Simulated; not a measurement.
Someone proposes this structure and relaxes it. NaF, multiplicity 3.

```xyz
2

Na    -0.4657    -0.3614    -0.6484
F      0.4657     0.3614     0.6484
```
Charge 0, spin multiplicity 3.

Task: Does this structure survive relaxation with r2SCAN/def2-TZVP, unrestricted as run, and what comes out?

Result: After 11 energy evaluations the energy has fallen by 28.8 kcal/mol and it ends as separated Na + F (closest contact Na1···F2 4.1 Å), SMILES [F].[Na]. Against the intended bonding: No longer counted as bonds: Na1–F2 (1.75 → 4.07 Å). The end point (C∞v): shallow minimum of a very loose contact (lowest mode 28 cm⁻¹).

Final geometry:
```xyz
2

Na    -1.0813    -0.8391    -1.5054
F      1.0813     0.8391     1.5054
```

At this level the state lies 109.9 kcal/mol above the end found at multiplicity 1. At the end point <S²> = 2.00. Which piece holds the spin is not read from the run. Distances between the pieces and their soft modes are only loosely converged. Bonds are judged by distance (1.2 times the sum of covalent radii, 1.32 for bridging hydrogen, 1.5 where pieces are held stiffly; atoms across a flat four-ring of two O, N, S or halogen bridges, and doubly bridged s-block atoms, are not joined).
